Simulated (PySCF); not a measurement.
Members of one series of related molecules.

All values: CAM-B3LYP/def2-SVPD (PySCF) at GFN2-xTB geometries, gas phase, one conformer each. Core orbitals are frozen in the response; Δα² is half the sum of the squared differences of the principal polarisabilities.

**Question.** Rank by polarisability anisotropy Δα, highest first.
A. `[CH3:1][c:2]1[cH:3][s:4][c:5]([C:6](=[O:7])[Cl:8])[cH:9]1` with S4–C5–C6–O7 2°
B. `[O:1]=[C:2]([Cl:3])[c:4]1[s:5][cH:6][cH:7][c:8]1[F:9]` with O1–C2–C4–S5 180°
C. `[CH3:1][c:2]1[cH:3][cH:4][s:5][c:6]1[C:7](=[O:8])[Cl:9]` with S5–C6–C7–O8 180°

**Answer.** A (9.63 Å³), C (9.34 Å³), B (8.80 Å³).

**Question.** Rank by dipole moment, lowest first.
A. `[O:1]=[C:2]([Cl:3])[c:4]1[s:5][cH:6][cH:7][c:8]1[SiH3:9]` with O1–C2–C4–S5 180°
B. `[CH3:1][c:2]1[cH:3][s:4][c:5]([C:6](=[O:7])[Cl:8])[cH:9]1` with S4–C5–C6–O7 2°
C. `[CH3:1][c:2]1[cH:3][cH:4][s:5][c:6]1[C:7](=[O:8])[Cl:9]` with S5–C6–C7–O8 180°
D. `[O:1]=[C:2]([Cl:3])[c:4]1[cH:5][c:6]([F:7])[cH:8][s:9]1` with O1–C2–C4–C5 -1°
E. `[O:1]=[C:2]([Cl:3])[c:4]1[s:5][cH:6][cH:7][c:8]1[Cl:9]` with O1–C2–C4–S5 180°

**Answer.** D (2.97 D), A (3.63 D), C (4.27 D), E (4.57 D), B (4.92 D).

**Question.** Rank by HOMO–LUMO gap, highest first.
A. `Cc1ccsc1C(=O)Cl`
B. `O=C(Cl)c1cc(F)cs1`
C. `O=C(Cl)c1sccc1F`

**Answer.** C (7.67 eV), A (7.52 eV), B (7.35 eV).

All values together:

```json
{"SMILES": "Cc1csc(C(=O)Cl)c1", "formula": "C6H5ClOS", "μ (D)": "4.92", "HOMO (eV)": "-8.70", "LUMO (eV)": "-1.35", "α (Å³)": "15.80", "Δα (Å³)": "9.63", "electrons": "82", "α per electron (Å³)": "0.193"}
{"SMILES": "O=C(Cl)c1sccc1F", "formula": "C5H2ClFOS", "μ (D)": "4.93", "HOMO (eV)": "-9.13", "LUMO (eV)": "-1.46", "α (Å³)": "13.83", "Δα (Å³)": "8.80", "electrons": "82", "α per electron (Å³)": "0.169"}
{"SMILES": "O=C(Cl)c1sccc1Cl", "formula": "C5H2Cl2OS", "μ (D)": "4.57", "HOMO (eV)": "-8.94", "LUMO (eV)": "-1.56", "α (Å³)": "15.88", "Δα (Å³)": "9.84", "electrons": "90", "α per electron (Å³)": "0.176"}
{"SMILES": "O=C(Cl)c1sccc1[SiH3]", "formula": "C5H5ClOSSi", "μ (D)": "3.63", "HOMO (eV)": "-8.99", "LUMO (eV)": "-1.53", "α (Å³)": "17.75", "Δα (Å³)": "9.81", "electrons": "90", "α per electron (Å³)": "0.197"}
{"SMILES": "Cc1ccsc1C(=O)Cl", "formula": "C6H5ClOS", "μ (D)": "4.27", "HOMO (eV)": "-8.76", "LUMO (eV)": "-1.25", "α (Å³)": "15.64", "Δα (Å³)": "9.34", "electrons": "82", "α per electron (Å³)": "0.191"}
{"SMILES": "O=C(Cl)c1cc(F)cs1", "formula": "C5H2ClFOS", "μ (D)": "2.97", "HOMO (eV)": "-9.03", "LUMO (eV)": "-1.68", "α (Å³)": "13.84", "Δα (Å³)": "8.95", "electrons": "82", "α per electron (Å³)": "0.169"}
```

Conformers: `[CH3:1][c:2]1[cH:3][s:4][c:5]([C:6](=[O:7])[Cl:8])[cH:9]1` with S4–C5–C6–O7 2°; `[O:1]=[C:2]([Cl:3])[c:4]1[s:5][cH:6][cH:7][c:8]1[F:9]` with O1–C2–C4–S5 180°; `[O:1]=[C:2]([Cl:3])[c:4]1[s:5][cH:6][cH:7][c:8]1[Cl:9]` with O1–C2–C4–S5 180°; `[O:1]=[C:2]([Cl:3])[c:4]1[s:5][cH:6][cH:7][c:8]1[SiH3:9]` with O1–C2–C4–S5 180°; `[CH3:1][c:2]1[cH:3][cH:4][s:5][c:6]1[C:7](=[O:8])[Cl:9]` with S5–C6–C7–O8 180°; `[O:1]=[C:2]([Cl:3])[c:4]1[cH:5][c:6]([F:7])[cH:8][s:9]1` with O1–C2–C4–C5 -1°.

Time and hardware: 6 timed runs behind this (TDDFT CAM-B3LYP/def2-SVPD; inputs of 11 to 14 atoms) took 45 s to 2.9 min of wall time each (median 1.8 min), on one thread of various Arm Neoverse and Intel Xeon processors (where recorded). Some hosts were shared with other jobs.
